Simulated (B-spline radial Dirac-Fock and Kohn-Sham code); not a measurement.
# Form factor and incoherent scattering function of Np⁶²⁺

System: Np⁶²⁺, [Ar] 3d10 4s2 4p1.

Input file task.json (cfg lists n, l and occupation; rrms is the nuclear radius in fm):

```json
{"items": [{
  "Z": 93,
  "q": 62,
  "cfg": [[1, 0, 2], [2, 0, 2], [2, 1, 6], [3, 0, 2], [3, 1, 6], [3, 2, 10], [4, 0, 2], [4, 1, 1]],
  "A": 237,
  "rrms": 5.7436,
  "do": ["scatter"],
  "s": [0.0, 0.05, 0.06, 0.08, 0.1, 0.13, 0.16, 0.21, 0.26, 0.33, 0.42, 0.54, 0.68, 0.86, 1.1, 1.4, 1.77, 2.25, 2.86, 3.63, 4.61, 5.85, 7.43],
  "pz": [0, 0.1, 0.2, 0.3, 0.4, 0.5, 0.6, 0.8, 1.0, 1.2, 1.4, 1.6, 1.8, 2.0, 2.5, 3.0, 4.0, 5.0, 7.0, 10.0, 15.0, 20.0, 30.0, 40.0, 60.0, 100.0],
  "hv_scatter": [1000, 2000, 8047.8, 10000, 17479.3, 30000, 500000, 1000000]
}]}
```

Run with: `python xray_run.py task.json out`

Method: relativistic Hartree-Fock (Dirac-Fock) wave functions, averaged over the configuration. Computed with a radial atomic solver. f₀ is the Fourier transform of the spherical electron density, S the Waller-Hartree incoherent function, and s = sin θ/λ.

```tsv
s (Å⁻¹)	f₀	S
0	31.000	0.000
0.05	30.987	0.014
0.06	30.981	0.021
0.08	30.967	0.036
0.1	30.948	0.057
0.13	30.913	0.096
0.16	30.868	0.145
0.21	30.774	0.248
0.26	30.655	0.377
0.33	30.447	0.599
0.42	30.114	0.949
0.54	29.561	1.513
0.68	28.776	2.278
0.86	27.585	3.367
1.1	25.771	4.887
1.4	23.324	6.744
1.77	20.318	8.877
2.25	16.784	11.398
2.86	13.105	14.202
3.63	9.686	17.116
4.61	6.987	20.086
5.85	5.347	22.891
7.43	4.325	25.269
```

f₀ starts at the number of electrons, 31, and has fallen to half at s ≈ 2.46 Å⁻¹. The sum of ⟨r²⟩ over the electrons is 0.7006 bohr².
